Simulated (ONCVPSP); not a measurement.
What one change does to a pseudopotential (actinium (Ac), ONCV)

Ac (Z = 89), optimised norm-conserving Vanderbilt (ONCV), made with ONCVPSP 4.0.1 (Wu-Cohen, fully relativistic). Core [Xe] 4f14 5d10, reference 6s2 6p6 6d1 7s2. Waves: 6s+7s: rc 2.65 bohr, ncon 5, nbas 8, qcut 4.7 1/bohr, 2 projectors; 6p: rc 3.35 bohr, ncon 4, nbas 7, qcut 5.1 1/bohr, 2 projectors, debl 1.3 Ha; 6d: rc 4.00 bohr, ncon 3, nbas 8, qcut 3.4 1/bohr, 2 projectors, debl 3.6 Ha; f scattering state at 0.04 Ha: rc 3.30 bohr, ncon 3, nbas 6, qcut 3.1 1/bohr, 1 projector. Local part: polynomial inside 1.90 bohr (lpopt 5, dvloc0 2 Ha). Core correction: none.

Open shells are filled in proportion to 2j + 1.

Change: s: qcut 2.8.

Cutoffs: the cutoffs (Ha) at which the residual kinetic energy of the hardest occupied pseudo-wave falls to 1 and 0.1 mHa per electron; they do not see the model core or the augmentation charge, which bear on the density cutoff. Errors are all-electron minus pseudo energies relative to the spin-unpolarised reference configuration.

Q: What does the change do?

A: The potential gets harder (8.8 Ha and 11 Ha → 20 Ha and 24 Ha); of the 3 tests that both files solve, the error grows in 3 and shrinks in 0 by more than 15 % and 0.3 meV (median size 0.8 → 3.2 meV); neither file shows a bound ghost.

```csv
quantity,base,changed
"cutoff, loose",8.8 Ha,20 Ha
"cutoff, tight",11 Ha,24 Ha
loose cutoff by channel,"s 8.8 Ha, p 5.1 Ha, d 3.6 Ha","s 20 Ha, p 5.1 Ha, d 3.6 Ha"
bound ghosts,none,none
GHOST(+) flags under 300 eV,s at 94.0 eV,none
tests with a reliable result,3 of 4,3 of 4
"error for 6s2 6p6 6d1 7s1, meV [ΔE 6.30 eV]",-0.8,-1.5
"error for 6s2 6p6 6d1 7s0, meV [ΔE 17.48 eV]",-6.0,-11
"error for 6s2 6p6 6d2 7s1, meV [ΔE 1.77 eV]",-0.8,-3.2
s: phases at 2.68 bohr within 0.05 rad from the reference energy up to (Ha; the scan ends near 5),3.1,2.4
p3/2: phases at 3.41 bohr within 0.05 rad from the reference energy up to (Ha; the scan ends near 5),2.4,2.4
p1/2: phases at 3.41 bohr within 0.05 rad from the reference energy up to (Ha; the scan ends near 5),2.2,2.2
d5/2: phases at 4.06 bohr within 0.05 rad from the reference energy up to (Ha; the scan ends near 5),0.6,0.6
d3/2: phases at 4.06 bohr within 0.05 rad from the reference energy up to (Ha; the scan ends near 5),0.5,0.5
f7/2: phases at 3.35 bohr within 0.05 rad from the reference energy up to (Ha; the scan ends near 5),0.2,0.2
f5/2: phases at 3.35 bohr within 0.05 rad from the reference energy up to (Ha; the scan ends near 5),0.1,0.1
```

Two timed runs behind this took 7 s of wall time each, on one thread (processor not recorded).
